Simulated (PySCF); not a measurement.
Ligand exchange on a metal centre used in film growth or etching (Ti F-CH3). Isolated molecules, 0 K electronic values unless said otherwise. One relaxed conformer stands for each flexible species; it need not be the lowest.

Method: PBE-D3(BJ)/def2-TZVP // BP86-D3(BJ)/def2-SVP run with PySCF. All candidates: neutral, multiplicity 1. 

```json
{
 "dipole_moment": "1.38 D",
 "HOMO–LUMO gap": "3.74 eV",
 "HOMO": "-7.36 eV"
}
```

### Question
Say which member has these values.
(A) [Ti(CH3)4]
(B) [Ti(F)3(CH3)]
(C) [Ti(F)4]
(D) [Ti(F)(CH3)3]

### Answer
B, [Ti(F)3(CH3)]. The others give [Ti(CH3)4]: 0.01 D, 3.48 eV, -6.14 eV; [Ti(F)4]: 0.01 D, 6.33 eV, -10.43 eV; [Ti(F)(CH3)3]: 1.31 D, 3.48 eV, -6.47 eV
